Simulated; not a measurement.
PBE against PBE0 for Ge2H6O2 (SMILES [OH][GeH]([OH])[GeH3]), multiplicity 1. Each level is taken at its own relaxed geometries (where no basis is named, def2-TZVP; DFT functionals carry a dispersion term only where D3 is named).

The structure compared is the lowest at PBE0 among those that both levels reach and that pass the checks made (modes over 15 cm⁻¹, clear bonding, no singlet with degenerate open orbitals and, where defined, T1 under 0.022 for singlets or 0.03 for open shells and <S²> within 0.1 of the pure value). Its geometry at PBE0:

```xyz
10

O     -1.6673    -0.6331    -0.8796
Ge    -0.5656     0.5778    -0.1726
O      0.2351     1.4730    -1.4903
Ge     0.9863    -0.7341     1.1539
H     -2.3664    -0.2332    -1.4034
H     -1.3604     1.6836     0.5463
H      0.7663     0.9027    -2.0515
H      0.2235    -1.5946     2.1703
H      1.9461     0.2029     1.9028
H      1.8025    -1.6449     0.2240
```
Charge 0, spin multiplicity 1.

```
quantity                                                                                                                                      PBE   PBE0  PBE − PBE0
------------------------------------------------------------------------------------------------------------------------------------------  -----  -----  ----------
[OH][GeH]([OH])[GeH3] (C1) above [OH][GeH]([OH])[GeH3] (C1) [another conformation, Ge–Ge–O–H torsions 128/162° against 54/177°] (kcal/mol)    1.3    1.2        +0.2
mean Ge–Ge bond (Å)                                                                                                                         2.443  2.427      +0.016
mean Ge–H bond (Å)                                                                                                                          1.547  1.537      +0.011
mean O–Ge bond (Å)                                                                                                                          1.809  1.783      +0.026
mean O–H bond (Å)                                                                                                                           0.973  0.961      +0.012
highest mode (cm⁻¹)                                                                                                                          3720   3890        -170
harmonic zero-point energy (kcal/mol)                                                                                                       35.60  37.03       -1.43
```

Energy differences are electronic, without zero-point terms. The ab initio and DFT runs are restricted. Only some starts were tried; other isomers or loose complexes may lie lower. Modes are matched by rank, not by symmetry. 

PBE0 is itself an approximate functional, so these are differences between two approximations. Differences are taken before rounding.
Bonds are judged by distance (1.2 times the sum of covalent radii, 1.32 for bridging hydrogen, 1.5 where pieces are held stiffly; atoms across a flat four-ring of two O, N, S or halogen bridges, and doubly bridged s-block atoms, are not joined).
